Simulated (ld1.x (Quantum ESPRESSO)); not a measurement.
## californium (Cf): PAW pseudisation with LDA (PZ), scalar-relativistic reference atom.

* Element: Cf (Z = 98)
* Generator: ld1.x (Quantum ESPRESSO) 7.5
* Type: PAW
* Functional: LDA (PZ)
* Relativity: scalar-relativistic
* Frozen core: [Xe] 4f14 5d10
* Valence charge: 20
* Reference configuration: 5f10 6s2 6p6 6d0 7s1 7p1
* Partial waves: 6s (bound): rcut 1.65, rcutus 1.80 bohr; 7s (bound): rcut 1.65, rcutus 1.80 bohr; 6p (bound): rcut 2.15, rcutus 2.60 bohr; 7p (bound): rcut 2.15, rcutus 2.60 bohr; 6d (bound, empty): rcut 2.10, rcutus 2.70 bohr; 6d channel at 0.35 Ry: rcut 2.10, rcutus 2.70 bohr; 5f (bound): rcut 1.65, rcutus 1.85 bohr; 5f channel at 0.35 Ry: rcut 1.65, rcutus 1.85 bohr
* Local potential: all-electron potential smoothed inside 2.00 bohr (lloc = -2)
* Core correction: a·sin(br)/r model core inside 1.35 bohr
* Augmentation charge: PSQ, inside the norm-conserving radii

Poles of the logarithmic derivatives, all-electron (AE) and pseudo (PS). s: poles at -4.3, 2.1 (AE) and -4.3, 2.1 (PS) Ry. p: poles at -1.7, 4.0 (AE) and -1.7, 4.8 (PS) Ry. d: poles at 0.8 (AE) and 0.8 (PS) Ry. f: poles at -0.4, 3.9 (AE) and -0.4, 3.9 (PS) Ry. Test radius 2.96 bohr.

* Largest excitation error: +37 meV (all-electron minus pseudo) for 5f9 6s2 6p6 6d1 7s1 7p0, out of 7 test configurations
* Lowest eigenvalue of the overlap operator: -0.04 (p channel); it is negative, so in a basis up to 400 Ry S is not positive definite and the file is unfit for use
* Density cutoff estimated by the generator: 248 Ry

The ghost test of this file was not conclusive. Its overlap operator is not positive definite in a basis up to 400 Ry (lowest eigenvalue p -0.04), so the file is unfit for use: the generalised eigenproblem breaks down once the basis is large enough, and its test numbers describe a broken file.

The calculation behind this took 8.3 s of wall time on one thread (processor not recorded).
